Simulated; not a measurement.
Results of a calculation; reference values are marked as such.
Problem. The mean radii <r> (bohr) of the occupied orbitals of an atom or ion are listed with their occupations. Level of theory: Dirac Kohn-Sham, PBE, spin-unpolarised, spherical densities, finite nucleus; Fermi nuclear charge, rms radius of each element as measured or else 0.836 A^(1/3) + 0.57 fm (a radial shooting solver on a logarithmic mesh with Libxc functionals).

orbital  occ.      <r>
1s1/2       2  0.01388
2s1/2       2  0.05750
2p1/2       2  0.04660
2p3/2       4  0.05669
3s1/2       2   0.1496
3p1/2       2   0.1406
3p3/2       4   0.1588
3d3/2       4   0.1370
3d5/2       6   0.1424
4s1/2       2   0.3258
4p1/2       2   0.3242
4p3/2       4   0.3605
4d3/2       4   0.3579
4d5/2       6   0.3688
4f5/2       6   0.3597
4f7/2       8   0.3651
5s1/2       2   0.6831
5p1/2       2   0.7118
5p3/2       4   0.7910
5d3/2       4   0.8917
5d5/2       6   0.9202
6s1/2       2    1.514
6p1/2       2    1.693
6p3/2       4    1.919
5f5/2       2    1.532
6d3/2       1    2.759

Name the element and its charge. Open shells, if any, fill j = l - 1/2 first.

Solution. Z = 91, protactinium, charge +2: Pa2+ in [Rn] 5f2 6d1. The 1s radius gives Z: for a bare nucleus <r> = (2 gamma + 1)/(2Z) with gamma = sqrt(1 - (Z/c)^2), 0.01371 bohr for Z = 91, and screening makes it slightly larger (0.01388 here). The occupations add up to 89, and the charge is Z minus that.

Cost: the run behind this took 0.21 s of wall time on one thread (processor not recorded).
